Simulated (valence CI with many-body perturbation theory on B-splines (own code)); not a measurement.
## Ladder of approximations for Lv109+

Calculated by configuration interaction combined with many-body perturbation theory (CI+MBPT): five valence electrons over a frozen Dirac-Fock core [He], a basis of 9 s, 9 p, 8 d, 6 f, 3 g, 1 h functions for each j, with the one-electron correlation potential Σ1 (screened to all orders), the two-electron term Σ2, the three-electron term Σ3, Breit, model QED; selected single and double excitations, second order for the rest (own B-spline code, finite nucleus).

No measured spectrum was set against this ion. As an estimate, large intervals hold to a few tenths of a per cent, small ones and those within an open d or f shell to about a per cent. Among the levels kept, up to 1400 cm⁻¹ of a level comes from second order outside the variational space, and about a tenth of that is noise between levels of different J, which matters for small intervals. The start configuration was taken from a lighter ion of the sequence.

Each rung adds one term. CI alone is the Dirac-Coulomb CI over the frozen core; QED comes last and gives the full result, which names the levels. Energies are above (2s^2 2p1/2^2 2p3/2) J=3/2 on the same rung, in Ry.

Levels are named by their leading jj configuration (3d3/2^4 stands for four electrons in 3d with j = 3/2), which in mixed levels can hold well under half, so a name can repeat and another be missing. Letters in brackets count levels of one name in rising energy.

```
                       Level  CI alone
  (2s^2 2p1/2 2p3/2^2) J=3/2    1017.6
  (2s^2 2p1/2 2p3/2^2) J=5/2    1021.2
  (2s^2 2p1/2 2p3/2^2) J=1/2    1026.4
  (2s 2p1/2^2 2p3/2^2) J=5/2    1059.7
  (2s 2p1/2^2 2p3/2^2) J=1/2    1072.1
  (2s 2p1/2^2 2p3/2^2) J=3/2    1074.0
     (2s^2 2p1/2^2 3s) J=1/2    1470.7
  (2s^2 2p1/2^2 3p1/2) J=1/2    1483.3
  (2s^2 2p1/2^2 3p3/2) J=3/2    1783.1
  (2s^2 2p1/2^2 3d3/2) J=3/2    1794.3
  (2s^2 2p1/2^2 3d5/2) J=5/2    1851.5
        (2s^2 2p3/2^3) J=3/2    2051.1
(2s 2p1/2 2p3/2^3) J=3/2 [a]    2082.6
    (2s 2p1/2 2p3/2^3) J=5/2    2088.8
(2s 2p1/2 2p3/2^3) J=3/2 [b]    2098.4
    (2s 2p1/2 2p3/2^3) J=1/2    2097.4
```

What do these energies become with core correlation, Breit and QED?

(2s^2 2p1/2 2p3/2^2) J=3/2 1004.1 (-13.56); (2s^2 2p1/2 2p3/2^2) J=5/2 1004.6 (-16.54); (2s^2 2p1/2 2p3/2^2) J=1/2 1013.8 (-12.59); (2s 2p1/2^2 2p3/2^2) J=5/2 1045.7 (-13.99); (2s 2p1/2^2 2p3/2^2) J=1/2 1061.6 (-10.47); (2s 2p1/2^2 2p3/2^2) J=3/2 1062.0 (-12.08); (2s^2 2p1/2^2 3s) J=1/2 1470.5 (-0.25); (2s^2 2p1/2^2 3p1/2) J=1/2 1483.4 (+0.09); (2s^2 2p1/2^2 3p3/2) J=3/2 1779.6 (-3.48); (2s^2 2p1/2^2 3d3/2) J=3/2 1790.6 (-3.72); (2s^2 2p1/2^2 3d5/2) J=5/2 1846.8 (-4.70); (2s^2 2p3/2^3) J=3/2 2025.8 (-25.34); (2s 2p1/2 2p3/2^3) J=3/2 [a] 2057.6 (-24.92); (2s 2p1/2 2p3/2^3) J=5/2 2059.8 (-28.95); (2s 2p1/2 2p3/2^3) J=3/2 [b] 2071.9 (-26.42); (2s 2p1/2 2p3/2^3) J=1/2 2072.3 (-25.05).

How does the ionisation energy move along the ladder, and which term matters most?

CI alone 43872, + Σ1 43872, + Σ2 43873, + Σ3 43872, + Breit 43827, + QED 43805 eV. The largest step is Breit, -46 eV.

The calculation behind this took 2.6 min on one thread of AMD EPYC 7R43 (Zen 3). The host was shared with other jobs, which can slow a run.
